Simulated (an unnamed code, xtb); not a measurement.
## Two structures of C2H5GeNa

Structure I: a singlet given by its coordinates. Structure II: `C=[CH][GeH2][Na]`, a singlet. Both are isolated molecules in the gas phase, relaxed with r2SCAN-D4/def2-SVP; the shapes shown needn't be the lowest conformers.

I (Å):

```xyz
9

C    -0.5679   -1.4500   -0.1567
C    -1.0421   -0.0488   -0.0241
Ge   -2.0321   -1.0815    1.4162
Na   -0.3701   -3.1669    1.8009
H    -0.9244   -2.0099   -1.0315
H     0.5142   -1.5910    0.0096
H    -0.3206    0.7021    0.3135
H    -1.7106    0.3233   -0.8097
H    -0.7821   -0.9323    2.4824
```

Close contacts (Å): C1–C2 1.49, C1–Ge3 2.18, C1–Na4 2.61, C2–Ge3 2.03, Ge3–Na4 2.69, C1–H5 1.10, C1–H6 1.10, C2–H7 1.09, C2–H8 1.10, Ge3–H9 1.65, Na4–H9 2.37.

II (Å):

```xyz
9

C     1.1816    0.2382    0.4402
C     0.8391    1.3406   -0.2455
Ge    0.0299    1.3875   -2.0394
Na   -2.6911    1.9165   -1.9448
H     1.0890   -0.7647    0.0027
H     1.5807    0.2838    1.4626
H     0.9633    2.3114    0.2608
H     0.4581    0.0136   -2.6453
H     0.9415    2.3904   -2.8156
```

Estimate E(II) − E(I) at the level CCSD(T)/def2-SVP + ΔMP2/def2-TZVPP.

Too close to call at this level: CCSD(T)/def2-SVP + ΔMP2/def2-TZVPP gives E(II) − E(I) = +0.97 kcal/mol.

The same difference at several levels:

| level | geometry | E(II) − E(I) (kcal/mol) | departure from the last row (kcal/mol) | job, with rough time for the two |
| --- | --- | --- | --- | --- |
| r2SCAN-D4/def2-SVP | r2SCAN-D4/def2-SVP | +4.32 | +3.35 | optimisation, 2.4 min |
| HF/def2-SVP | r2SCAN-D4/def2-SVP | −9.90 | −10.87 | part of the CCSD(T) run |
| MP2/def2-SVP | r2SCAN-D4/def2-SVP | +1.58 | +0.61 | part of the CCSD(T) run |
| CCSD(T)/def2-SVP | r2SCAN-D4/def2-SVP | −1.39 | −2.36 | single point |
| CCSD(T)/def2-SVP + ΔMP2/def2-TZVPP | r2SCAN-D4/def2-SVP | +0.97 |  | single point, 56 s |

The largest departure from CCSD(T)/def2-SVP + ΔMP2/def2-TZVPP is that of HF/def2-SVP, 10.87 kcal/mol. Levels run at GFN2-xTB geometries aren't shown. The last row adds to CCSD(T) the change of the MP2 difference between the two basis sets, here +2.36 kcal/mol.

With harmonic frequencies from r2SCAN-D4/def2-SVP (ideal gas, rigid rotor, one conformer each, 298.15 K, 1 atm): on the last row, ΔE + ΔZPE = −1.08 kcal/mol. A mode under 50 cm⁻¹ makes harmonic enthalpies and free energies unreliable, so none is given.

The correlated steps freeze 12 core orbitals; the filled d shell of Ge is correlated; the last core shell of Na is correlated, in a basis made for valence electrons. Programs: unnamed code; the last row on 2 threads of Intel(R) Xeon(R) Processor @ 2.50GHz (Skylake/Cascade Lake) on a shared host.

Time and hardware: 14 timed runs behind this (inputs of 9 atoms), on 2 threads of Intel Xeon at 2.5 GHz (Skylake/Cascade Lake). The machines were shared, so the times are rough. The unnamed code was a development build.
